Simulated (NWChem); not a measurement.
|  | SMILES | formula | geometry optimised at |
|---|---|---|---|
| A | CSC=C=C | C4H6S | B3LYP/6-31G* (spherical d) |
| B | C#CCSC | C4H6S | B3LYP/6-31G* (spherical d) |
| C | C=C1C=NC=N1 | C4H4N2 | B3LYP/6-31G* (spherical d) |
| D | N#CCCC#N | C4H4N2 | B3LYP/6-31G* (spherical d) |

Rank by solvation free energy in water, lowest first, as NWChem gives it at B3LYP/6-31G* with SMD on gas-phase geometries. Flexible species stand in one conformer each, which need not be the lowest.

C (-8.2 kcal/mol), D (-7.3 kcal/mol), B (-1.7 kcal/mol), A (0.0 kcal/mol)
